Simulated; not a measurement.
Reactions of CH7OSbSi, SMILES `[OH][SbH][CH2][SiH3]`.

Computed with an electronic-structure code on PBE0-D4/def2-TZVP structures; ΔE is electronic, products minus reactants. CCSD(T)/CBS adds triple-zeta CCSD(T) − MP2 to the extrapolated MP2 energy (def2 sets, frozen cores). This one scheme is used for every species. DFT in def2-TZVPP. B3LYP here is the variant with VWN-RPA as its local correlation; programs differ in this. def2 core potentials past Kr. For Br, I, Sb, Se outer-core shells are correlated without core-valence functions, which leaves a few kJ/mol of doubt a bond. Scalar relativity is left out up to krypton. Each species was taken in one conformer, which may not be the lowest.

```json
{"reaction": "`[OH][SbH][CH2][SiH3]` + `C=N` → `C=[N][SbH][OH]` + `C[SiH3]`", "MP2/CBS(def2) (kJ/mol)": "-14", "B3LYP-D4 (kJ/mol)": "-21", "PBE0-D4 (kJ/mol)": "-15"}
{"reaction": "`[OH][SbH][CH2][SiH3]` + `N[SiH2][SiH2]F` → `N[SiH2][SiH](F)[SiH3]` + `[CH3][SbH][OH]`", "MP2/CBS(def2) (kJ/mol)": "16", "B3LYP-D4 (kJ/mol)": "3", "PBE0-D4 (kJ/mol)": "-4"}
{"reaction": "`[OH][SbH][CH2][SiH3]` + `N[SiH2]N[SiH2]Cl` → `N[SiH2][SbH][OH]` + `[SiH3]CN[SiH2]Cl`", "MP2/CBS(def2) (kJ/mol)": "150", "B3LYP-D4 (kJ/mol)": "129", "PBE0-D4 (kJ/mol)": "123"}
{"reaction": "`[OH][SbH][CH2][SiH3]` + `N#CO` → `N#CO[SiH3]` + `[CH3][SbH][OH]`", "MP2/CBS(def2) (kJ/mol)": "-87", "B3LYP-D4 (kJ/mol)": "-88", "PBE0-D4 (kJ/mol)": "-76"}
{"reaction": "`[OH][SbH][CH2][SiH3]` + `C=CBr` → `[OH][SbH][Br]` + `C=CC[SiH3]`", "MP2/CBS(def2) (kJ/mol)": "-119", "B3LYP-D4 (kJ/mol)": "-128", "PBE0-D4 (kJ/mol)": "-126"}
{"reaction": "`[OH][SbH][CH2][SiH3]` + `C=NC[SeH]` → `C=[N][SbH][OH]` + `[SiH3]CC[SeH]`", "MP2/CBS(def2) (kJ/mol)": "-20", "B3LYP-D4 (kJ/mol)": "-22", "PBE0-D4 (kJ/mol)": "-18"}
{"reaction": "`[OH][SbH][CH2][SiH3]` → `[CH3][SbH][OH]` + `[SiH2]`", "MP2/CBS(def2) (kJ/mol)": "264", "B3LYP-D4 (kJ/mol)": "236", "PBE0-D4 (kJ/mol)": "253"}
{"reaction": "`[OH][SbH][CH2][SiH3]` + H₂ → `[OH][SbH2]` + `C[SiH3]`", "MP2/CBS(def2) (kJ/mol)": "-7", "B3LYP-D4 (kJ/mol)": "-27", "PBE0-D4 (kJ/mol)": "-28"}
{"reaction": "`[OH][SbH][CH2][SiH3]` + H₂O → `[OH][SbH][OH]` + `C[SiH3]`", "MP2/CBS(def2) (kJ/mol)": "-26", "B3LYP-D4 (kJ/mol)": "-39", "PBE0-D4 (kJ/mol)": "-30"}
{"reaction": "`[OH][SbH][CH2][SiH3]` + `[SiH3][SiH2]I` → `[OH][SbH][SiH3]` + `[SiH3]C[SiH2]I`", "MP2/CBS(def2) (kJ/mol)": "-39", "B3LYP-D4 (kJ/mol)": "-38", "PBE0-D4 (kJ/mol)": "-38"}
```

Give the CCSD(T)/CBS values in the same order. (Best estimate.)

The calculation gave: -12, 8, 142, -85, -119, -19, 243, -18, -29, -36 kJ/mol.

Largest T1 diagnostic: 0.015, for `C=[N][SbH][OH]`.

Wall times of runs on species here (2 to 13 atoms): PBE0-D4/def2-TZVPP single point (25 runs), 0.05 to 5.5 s each; B3LYP-D4/def2-TZVPP single point (25 runs), 0.1 to 8.5 s each; PBE0-D4/def2-TZVP relaxation (25 runs), 0.15 s to 3 min each; PBE0-D4/def2-TZVP vibrational analysis (19 runs), 0.15 s to 3.1 min each; CCSD(T)/def2-TZVPP single point (25 runs), 0.1 s to 5.9 min each. They ran on 2 to 4 threads of various AMD EPYC and Arm Neoverse processors (where recorded). Some hosts were shared, and the program was a development build.
